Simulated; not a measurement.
The numbers below are computed, except where a source is named.
All-electron atom: Si V in [He] 2s2 2p4 3d2 (not the ground configuration). Code: a radial shooting solver on a logarithmic mesh with Libxc functionals. Model: non-relativistic Kohn-Sham, revTPSS, spin-polarised, spherical densities, point nucleus; open shells are filled with parallel spins first; meta-GGA in the generalised Kohn-Sham scheme.

X-ray form factor f0, the Fourier transform of the density (f0(0) = 10):

sin(theta)/lambda (1/angstrom),f0 (electrons)
0.05,9.843
0.1,9.419
0.15,8.833
0.2,8.201
0.25,7.600
0.3,7.061
0.4,6.150
0.5,5.365
0.6,4.644
0.8,3.424
1,2.566
1.25,1.930
1.5,1.594
2,1.272

The calculation behind this took 0.11 s on one thread (processor not recorded).
